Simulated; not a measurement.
Correlation energies from several functionals, in hartree. Species: No [Rn] 5f14 7s2; Er27+ [Kr] 4d5; S+ [Ne] 3s2 3p3; He [He]. Calculated with a radial shooting solver on a logarithmic mesh with Libxc functionals: non-relativistic Kohn-Sham, LDA (Slater exchange, Perdew-Wang correlation), spin-polarised, spherical densities, point nucleus. Every spin shell is full or empty, so the densities are truly spherical. Functionals are evaluated on that one density, not self-consistently.

functional,No,Er27+,S+,He
PW92,-10.973,-4.7083,-1.1564,-0.11108
VWN5,-11.016,-4.7267,-1.1624,-0.11146
PZ,-10.987,-4.7066,-1.1509,-0.11091
PBE,-6.6134,-2.4023,-0.54021,-0.041053
PBEsol,-7.3617,-2.7388,-0.63490,-0.051556
LYP,-5.6516,-2.2559,-0.58883,-0.043517
P86,-7.4041,-2.8496,-0.61394,-0.043080
PW91,-7.0710,-2.6614,-0.59531,-0.044893
AM05,-10.394,-4.3985,-1.0474,-0.096619
revTPSS,-6.6598,-2.4250,-0.56037,-0.045428
r2SCAN,-6.6972,-2.4104,-0.54479,-0.037642
B95,-8.2708,-3.2261,-0.62913,-0.041410
Tao-Mo,-6.4948,-2.3280,-0.49397,-0.028567

Run times: 4 timed runs behind this took 0.1 to 0.52 s of wall time each, on one thread (processor not recorded).
